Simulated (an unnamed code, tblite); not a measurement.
Species of one formula, C$_{12}$H$_{16}$F$_{6}$MnO$_{6}$ (sextet), each relaxed with PBE-D4/def2-SVP in the unnamed code.

The xTB rows come from tblite. Correlated methods freeze 29 core orbitals; core or outer-core shells of Mn are correlated, in sets that lack core-valence functions. Single mean-field runs in def2-SVP, def2-TZVP are fitted with def2-universal-jkfit.

Run but left out: HF/STO-3G (A: ⟨S²⟩ 9.36, where a pure state has 8.75).

Other spin states weren't relaxed.

A:

```xyz
41

C     2.244    2.114    1.954
C    -1.386    3.217   -1.603
C    -0.789   -1.310    1.589
C    -0.771   -2.804    1.818
C    -2.009   -0.590    1.800
C    -2.145    0.771    1.515
C    -3.492    1.462    1.792
C     2.597   -0.879   -1.192
C     4.040   -1.303   -1.021
C     1.687   -1.783   -1.820
C     0.325   -1.520   -2.020
C    -0.554   -2.631   -2.627
F    -3.321    2.502    2.639
F    -4.420    0.641    2.328
F    -4.008    1.961    0.637
F    -1.402   -3.109   -1.677
F     0.153   -3.681   -3.102
F    -1.307   -2.149   -3.636
Mn    0.363    0.844   -0.190
O     1.197    2.510    1.062
O    -0.415    2.185   -1.799
O     0.285   -0.774    1.173
O    -1.267    1.559    1.015
O     2.285    0.268   -0.739
O    -0.330   -0.466   -1.722
H     0.354    2.603    1.561
H     2.542    2.953    2.620
H     3.106    1.822    1.326
H     1.948    1.237    2.569
H    -0.791    1.460   -2.344
H    -1.677    3.674   -2.573
H    -0.907    3.995   -0.980
H    -2.285    2.848   -1.068
H     0.223   -3.114    2.193
H    -0.925   -3.300    0.836
H    -1.568   -3.146    2.505
H    -2.879   -1.130    2.193
H     4.217   -1.525    0.052
H     4.707   -0.461   -1.288
H     4.304   -2.197   -1.614
H     2.073   -2.751   -2.159
```

B:

```xyz
41

C     0.590   -1.692    3.215
C    -0.483    0.790   -2.582
C     1.969    2.044    1.314
C     3.372    2.405    1.752
C     1.071    3.090    0.948
C    -0.262    2.881    0.566
C    -1.108    4.102    0.148
C    -2.113   -2.027   -0.545
C    -3.566   -2.213   -0.920
C    -1.105   -2.741   -1.254
C     0.264   -2.601   -0.965
C     1.277   -3.171   -1.972
F    -0.439    5.275    0.234
F    -2.214    4.200    0.911
F    -1.510    3.959   -1.142
F     1.788   -2.112   -2.703
F     0.749   -4.035   -2.860
F     2.316   -3.765   -1.370
Mn   -0.033   -0.086    0.555
O    -0.430   -0.870    2.645
O     0.489    0.359   -1.628
O     1.681    0.805    1.311
O    -0.908    1.786    0.492
O    -1.860   -1.190    0.386
O     0.805   -1.952   -0.009
H    -1.185   -1.428    2.360
H     0.273   -2.103    4.199
H     1.475   -1.045    3.364
H     0.878   -2.521    2.534
H     1.056   -0.332   -2.030
H     0.000    1.241   -3.474
H    -1.100    1.562   -2.085
H    -1.141   -0.048   -2.907
H     3.606    3.478    1.623
H     4.101    1.791    1.186
H     3.497    2.138    2.822
H     1.441    4.121    0.963
H    -3.970   -1.250   -1.298
H    -4.152   -2.460   -0.010
H    -3.721   -2.999   -1.683
H    -1.399   -3.387   -2.091
```

Estimate their order by electronic energy at B2PLYP/def2-TZVP, counted from the lowest.

A (0.0) < B (1.5), in kcal/mol.

Do the other levels pick the same lowest one?

All that were run do. Energies above each level's lowest (kcal/mol):

```csv
level,A,B
GFN1-xTB,0.0,2.2
GFN2-xTB,0.0,1.4
HF/def2-SVP,0.0,3.2
PBE-D4/def2-SVP,0.0,0.5
PBE-D4/def2-TZVP,0.0,0.4
r2SCAN-D4/def2-TZVP,0.0,0.7
PBE0-D4/def2-SVP,0.0,1.5
PBE0-D4/def2-TZVP,0.0,1.4
B2PLYP/def2-TZVP,0.0,1.5
MP2/def2-SVP,0.0,1.5
```
Point groups (tolerance 0.1 Å): A not assigned, B not assigned. A and B have the same bonds, so they are conformers or stereoisomers.

Run times (inputs of 41 atoms), on AMD EPYC 7R13, plus one NVIDIA H100 GPU, for example: PBE-D4/def2-SVP single point in the unnamed code (2 runs), 5.5 to 7 s each on one NVIDIA H100 GPU, with 4 threads; PBE0-D4/def2-SVP single point in the unnamed code (2 runs), 6.5 to 8 s each on one NVIDIA H100 GPU, with 4 threads; r2SCAN-D4/def2-TZVP single point in the unnamed code (2 runs), 12 to 14 s each on one NVIDIA H100 GPU, with 4 threads; PBE-D4/def2-TZVP single point in the unnamed code (2 runs), 13 to 14 s each on one NVIDIA H100 GPU, with 4 threads; PBE0-D4/def2-TZVP single point in the unnamed code (2 runs), 15 to 19 s each on one NVIDIA H100 GPU, with 4 threads. The times give a sense of scale, and aren't a controlled comparison. The hosts and some GPUs were shared, so the times are rough. The unnamed code was a development build.
